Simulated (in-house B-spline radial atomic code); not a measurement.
# Removing one electron from the hassium ion Hs³⁰⁺

Closed shell [Xe] 4f14 5d10. Computed with a B-spline radial code for spherical atoms: Koopmans values of Dirac-Hartree-Fock plus a diagonal self-energy, in second order or with its direct term screened (direct RPA, with the hole-particle interaction, or full time-dependent Hartree-Fock), linearised in energy; no-pair Dirac-Coulomb Hamiltonian, finite nucleus. Shifts add to the Koopmans value (the ΔSCF shift is orbital relaxation alone); the final value takes TDHF screening with Breit and QED.

Command:
```bash
python run_mb.py task.json out
```
Settings (nuclear radius in fm, box in bohr, cutoff in hartree):
```
basis_form          2
Z                   108
core_configuration  [Xe] 4f14 5d10
rms_radius          5.96664
mass_number         269
speed_of_light      137.036
box_radius          3.575
lmax                7
intervals           57
virtual_cutoff      46656.0
```

Cost of the run: 3.1 min on 1 thread of Arm Neoverse V1, on a shared host.

Energies in eV:

```tsv
subshell	Koopmans	ΔSCF shift	second order	direct RPA	hole-particle	TDHF	Breit + QED	final
5d5/2	985.12	-1.033	?	?	?	?	?	?
5d3/2	1014.94	-1.177	0.631	0.670	0.593	0.608	-0.832	1014.72
```

Task: What does the self-energy do to 5d5/2?

Result: It shifts the removal energy by 0.541 eV in second order, 0.643 with direct RPA, 0.571 with the hole-particle term and 0.587 with TDHF screening (quasi-particle weight 0.992); Breit and QED add -0.496 eV. The final value is 985.21 eV, against 984 ± 4 eV (NIST, tabulated theory).
